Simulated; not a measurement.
All-electron atom: the meitnerium ion Mt0.25+ in [Rn] 5f14 6d(up 5, down 1.75) 7s2 (fractional occupations, a model configuration).

All-electron calculation, scalar-relativistic Kohn-Sham, PBE, spin-polarised, spherical densities, finite nucleus; Fermi nuclear charge, rms radius 6.02 fm (estimated from 0.836 A^(1/3) + 0.57 fm). Program: a radial shooting solver on a logarithmic mesh with Libxc functionals.

Energy parts (hartree):
part                        energy
total                  -43589.3164
kinetic                 56377.8753
electron-nucleus      -114984.9554
Hartree                 15665.4078
exchange-correlation     -647.6442

Orbitals (lengths in bohr, moments of r in powers of bohr; r(90%) holds 90 % of the orbital's charge):
orbital,occ.,eigenvalue (hartree),r(90%)
1s down,1,-6558.744,0.0196
1s up,1,-6558.744,0.0196
2s up,1,-1317.296,0.0685
2s down,1,-1317.293,0.0685
2p up,3,-1009.015,0.0708
2p down,3,-1009.012,0.0708
3s up,1,-350.2093,0.167
3s down,1,-350.2081,0.167
3p up,3,-267.6010,0.182
3p down,3,-267.5998,0.182
3d up,5,-214.4141,0.173
3d down,5,-214.4117,0.173
4s up,1,-98.32057,0.344
4s down,1,-98.31780,0.344
4p up,3,-71.55538,0.386
4p down,3,-71.55295,0.386
4d up,5,-51.29927,0.408
4d down,5,-51.29633,0.408
4f up,7,-32.05903,0.402
4f down,7,-32.05622,0.402
5s up,1,-24.67252,0.673
5s down,1,-24.66575,0.673
5p up,3,-15.84950,0.780
5p down,3,-15.84370,0.780
5d up,5,-8.58547,0.902
5d down,5,-8.57989,0.901
6s up,1,-4.21354,1.41
6s down,1,-4.18625,1.41
6p up,3,-1.96876,1.81
5f up,7,-1.92832,1.18
6p down,3,-1.91632,1.80
5f down,7,-1.91575,1.18
7s up,1,-0.39056,3.82
7s down,1,-0.34081,3.97
6d up,5,-0.32504,2.97
6d down,1.75,-0.25990,3.09

The highest occupied level is 6d down at -7.072 eV. The electron density at the nucleus is 3.075e+07 e/bohr^3 (large components only). The spin density at the nucleus is 3.7 e/bohr^3 (1s -0.2, 2s -7.0, 3s 2.6, 4s 4.5, 5s 0.5, 6s -105.8, 7s 109.2).

Run time: the run behind this needed 0.59 s (wall time) on one thread (processor not recorded).
